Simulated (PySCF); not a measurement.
**Levels of Pa(4+) from EOM-EA-GCCSD**

Reference: closed-shell Pa(5+), [Rn]; one electron is added. Calculated with PySCF 2.14, two-component X2C-1e with screened spin-orbit coupling, dyall-v2z with one added diffuse shell each of s, p, d, f, g type (27s24p18d13f3g, 307 functions); frozen [Xe] 4f14; the 212 highest virtual spinors dropped; of the others 106 kept and the rest restored at second order. No Breit or QED terms. Binding energies in eV.

| level | Koopmans | second order | EOM-CCSD |
| --- | --- | --- | --- |
| 5f5/2 | 41.820 | 44.687 | 44.206 |
| 5f7/2 | 41.129 | 43.872 | 43.427 |
| 6d3/2 | 37.668 | 39.056 | 38.893 |
| 6d5/2 | 36.858 | 38.050 | 37.949 |
| 7s1/2 | 33.791 | 35.087 | 34.892 |
| 7p1/2 | 28.322 | 29.320 | 29.205 |
| 7p3/2 | 26.368 | 27.132 | 27.062 |

Electric-dipole lines between these computed levels:

```tsv
lower	upper	ΔE (eV)	vacuum wavelength (nm)
5f5/2	6d3/2	5.313	233.4
5f5/2	6d5/2	6.257	198.2
5f7/2	6d5/2	5.478	226.3
6d3/2	7p1/2	9.689	128.0
6d3/2	7p3/2	11.831	104.8
6d5/2	7p3/2	10.887	113.9
7s1/2	7p1/2	5.687	218.0
7s1/2	7p3/2	7.829	158.4
```

Quantum defects δ = n − Z_c √(13.6057 eV / E) with Z_c = 5: 5f5/2 2.226, 5f7/2 2.201, 6d3/2 3.043, 6d5/2 3.006, 7s1/2 3.878, 7p1/2 3.587, 7p3/2 3.455.

For comparison, the ionisation energy of Pa(4+) is 44.3 ± 0.4 eV (theoretical estimate listed by NIST; NIST Atomic Spectra Database, ionization energies).

The highest levels are limited by the diffuse functions of the basis.

Cost: the PySCF run behind this took 32 s on 8 threads of Intel Xeon 6975P-C. The host was shared with other jobs, which can slow a run. Work shared with other runs, such as the integrals, isn't counted.
